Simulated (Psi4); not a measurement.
Ge, charge +1, doublet. Base run: R2SCAN/aug-cc-pVDZ (Psi4 1.11).

Input for Psi4:
```
memory 2 GB

molecule mol {
1 2
Ge    0.000000    0.000000    0.000000
}

set {
  basis aug-cc-pvdz
  reference uks
}

energy('r2scan')
print_variables()
```

Variants of this job, named by their change:

| change | ΔE vs base (mEh) | basis functions | orbitals kept | SCF cycles |
|---|---|---|---|---|
| base | 0.000 | 36 | 36 | 7 |
| s_orthogonalization = symmetric | 0.000 | 36 | 36 | 7 |
| s_tolerance = 1e-5 (with s_orthogonalization canonical) | 0.000 | 36 | 36 | 7 |
| s_tolerance = 1e-4 (with s_orthogonalization canonical) | 0.000 | 36 | 36 | 7 |
| puream = off | -1.742 | 39 | 39 | 8 |
| s_tolerance = 1e-6 (with s_orthogonalization canonical) | 0.000 | 36 | 36 | 7 |
| s_tolerance = 1e-2 (with s_orthogonalization canonical) | 0.000 | 36 | 36 | 7 |
| s_tolerance = 1e-3 (with s_orthogonalization canonical) | 0.000 | 36 | 36 | 7 |
| s_orthogonalization = partialcholesky | 0.000 | 36 | 36 | 7 |

Open shells are given as the SCF converged; they aren't shown to be the lowest states, and a large step between rows can be another state.
